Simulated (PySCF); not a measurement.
C2H8BCl2NO (SMILES CNC.OB(Cl)Cl), singlet, at a GFN2-xTB geometry, with bond 3-1 at 2.4 times its length; CASSCF(6,6)/STO-3G (PySCF).

Here is a job for PySCF.
```python
from pyscf import gto, scf, mcscf
import numpy

mol = gto.M(
    atom='''
B     0.18672752    0.48773510   -0.22913429
Cl    1.22338018   -0.36457173   -1.53718149
Cl    2.19790705    0.22446871    3.73355760
O    -0.26118798    1.74734773   -0.59430433
H     0.41233191    2.41554831   -0.70832652
C    -2.13390151    0.16449569    0.81413327
N    -1.16412219   -0.43519265   -0.11073193
C    -0.90123257   -1.83669702    0.23357144
H    -3.06285268   -0.40450476    0.81783493
H    -1.69867579    0.17051060    1.81162956
H    -2.32364554    1.19091139    0.51088201
H    -1.55309227   -0.40006112   -1.05365454
H    -1.82855439   -2.40839679    0.23785001
H    -0.44109160   -1.87035931    1.21946338
H    -0.20657913   -2.26052311   -0.48837690
''',
    basis='sto-3g',
    verbose=4,
)

mf = scf.RHF(mol)
mf.kernel()
mc = mcscf.CASSCF(mf, 6, 6)
mc.fix_spin_(ss=0.0)
mc.kernel()
occ = numpy.linalg.eigvalsh(mc.fcisolver.make_rdm1(mc.ci, mc.ncas, mc.nelecas))[::-1]
ss = mc.fcisolver.spin_square(mc.ci, mc.ncas, mc.nelecas)[0]
print('natural occupations', occ.round(4), ' <S^2>', round(ss, 4))
```

Question: Write the output that PySCF gives for this input, abridged.

Answer: 
```
PySCF version 2.14.0

[INPUT] verbose = 4
[INPUT] num. atoms = 15
[INPUT] num. electrons = 74
[INPUT] charge = 0
[INPUT] spin (= nelec alpha-beta = 2S) = 0
[INPUT] symmetry False subgroup None
[INPUT] Mole.unit = angstrom
[INPUT] Symbol           X                Y                Z      unit          X                Y                Z       unit  Magmom
[...]
nuclear repulsion = 398.287561972313
number of shells = 33
number of NR pGTOs = 153
number of NR cGTOs = 51
basis = sto-3g
ecp = {}

******** <class 'pyscf.scf.hf.RHF'> ********
method = RHF
initial guess = minao
damping factor = 0
level_shift factor = 0
DIIS = <class 'pyscf.scf.diis.CDIIS'>
diis_start_cycle = 1
diis_space = 8
diis_damp = 0
SCF conv_tol = 1e-09
SCF conv_tol_grad = None
SCF max_cycles = 50
direct_scf = True
direct_scf_tol = 1e-13
Set gradient conv threshold to 3.16228e-05
Initial guess from minao.
init E= -1140.62613462883
[...]
cycle= 1 E= -1140.36069892941  delta_E= 0.265  |g|= 0.587  |ddm|=  4.4
[...]
cycle= 2 E= -1140.48454004675  delta_E= -0.124  |g|= 0.273  |ddm|= 1.28
[...]
cycle= 3 E= -1140.50787752078  delta_E= -0.0233  |g|= 0.0458  |ddm|= 0.366
[...]
cycle= 4 E= -1140.50962991082  delta_E= -0.00175  |g|= 0.0125  |ddm|= 0.176
[...]
cycle= 5 E= -1140.50990203824  delta_E= -0.000272  |g|= 0.00663  |ddm|= 0.0814
[...]
cycle= 6 E= -1140.50998569374  delta_E= -8.37e-05  |g|= 0.00256  |ddm|= 0.055
[...]
cycle= 7 E= -1140.50999579429  delta_E= -1.01e-05  |g|= 0.000586  |ddm|= 0.0225
[...]
cycle= 8 E= -1140.50999613114  delta_E= -3.37e-07  |g|= 0.000173  |ddm|= 0.00214
[...]
cycle= 9 E= -1140.50999622689  delta_E= -9.57e-08  |g|= 9.31e-05  |ddm|= 0.00156
[...]
cycle= 10 E= -1140.50999629689  delta_E= -7e-08  |g|= 7.37e-05  |ddm|= 0.00153
[...]
cycle= 11 E= -1140.50999638464  delta_E= -8.78e-08  |g|= 5.65e-05  |ddm|= 0.0024
[...]
cycle= 12 E= -1140.50999647765  delta_E= -9.3e-08  |g|= 2.96e-05  |ddm|= 0.00405
[...]
cycle= 13 E= -1140.50999650229  delta_E= -2.46e-08  |g|= 6.11e-06  |ddm|= 0.00302
[...]
cycle= 14 E= -1140.50999650264  delta_E= -3.52e-10  |g|= 1.93e-06  |ddm|= 0.000346
[...]
Extra cycle  E= -1140.50999650265  delta_E= -5.91e-12  |g|= 1.03e-06  |ddm|= 7.57e-06
converged SCF energy = -1140.50999650265

******** <class 'pyscf.mcscf.mc1step.CASSCF'> ********
CAS (3e+3e, 6o), ncore = 34, nvir = 11
max_cycle_macro = 50
max_cycle_micro = 4
conv_tol = 1e-07
conv_tol_grad = None
orbital rotation max_stepsize = 0.02
orbital rotation threshold for CI restart = 0.01
[...]
CASCI E = -1140.54205471595  S^2 = 0.0000000
[...]
               |grad[o]|=0.000638  |grad[c]|=0.00085  |ddm|=0.00054  |maxRot[o]|=0.00869
macro iter  30 ( 20 JK    4 micro), CASSCF E = -1140.60293526026  dE =  1.24962639e-06  S^2 = 0.0000000
               |grad[o]|=0.00018  |grad[c]|=0.00103  |ddm|=0.000487  |maxRot[o]|=0.00378
macro iter  31 ( 22 JK    4 micro), CASSCF E = -1140.60293701014  dE = -1.74987645e-06  S^2 = 0.0000000
               |grad[o]|=0.000187  |grad[c]|=0.000503  |ddm|=0.000241  |maxRot[o]|=0.00603
macro iter  32 ( 21 JK    4 micro), CASSCF E = -1140.60293580657  dE =  1.20357004e-06  S^2 = 0.0000000
               |grad[o]|=0.000169  |grad[c]|=0.00133  |ddm|=0.000697  |maxRot[o]|=0.00558
macro iter  33 ( 19 JK    3 micro), CASSCF E = -1140.60293797610  dE = -2.16953504e-06  S^2 = 0.0000000
               |grad[o]|=0.000163  |grad[c]|=0.000429  |ddm|=0.000366  |maxRot[o]|=0.0111
macro iter  34 ( 21 JK    4 micro), CASSCF E = -1140.60293772879  dE =  2.47314347e-07  S^2 = 0.0000000
               |grad[o]|=8.71e-05  |grad[c]|=0.00122  |ddm|=0.000566  |maxRot[o]|=0.00102
macro iter  35 (  7 JK    1 micro), CASSCF E = -1140.60293905425  dE = -1.32545733e-06  S^2 = 0.0000000
               |grad[o]|=0.000116  |grad[c]|=0.000337  |ddm|=9.73e-05  |maxRot[o]|=0.00998
macro iter  36 ( 16 JK    3 micro), CASSCF E = -1140.60294071427  dE = -1.66002042e-06  S^2 = 0.0000000
               |grad[o]|=7.54e-05  |grad[c]|=0.000955  |ddm|=0.000477  |maxRot[o]|=0.0226
macro iter  37 (  7 JK    1 micro), CASSCF E = -1140.60294104272  dE = -3.28448778e-07  S^2 = 0.0000000
               |grad[o]|=8.48e-05  |grad[c]|=0.000384  |ddm|=0.000156  |maxRot[o]|=0.0105
macro iter  38 (  8 JK    1 micro), CASSCF E = -1140.60294115177  dE = -1.09050461e-07  S^2 = 0.0000000
               |grad[o]|=6.74e-05  |grad[c]|=0.000238  |ddm|=9.59e-05  |maxRot[o]|=0.00336
macro iter  39 (  8 JK    1 micro), CASSCF E = -1140.60294123599  dE = -8.42251211e-08  S^2 = 0.0000000
               |grad[o]|=6.16e-05  |grad[c]|=0.000202  |ddm|=8.72e-05  |maxRot[o]|=0.0041
1-step CASSCF converged in  39 macro (526 JK 109 micro) steps
CASSCF canonicalization
Density matrix diagonal elements [1.89004055 1.91566477 1.19027725 0.9807353  0.00721158 0.01607054]
CASSCF energy = -1140.60294123599
CASCI E = -1140.60294123599  E(CI) = -8.76350689810988  S^2 = 0.0000000
natural occupations [1.9918 1.9835 1.0654 0.9371 0.0169 0.0054]  <S^2> 0.0
```
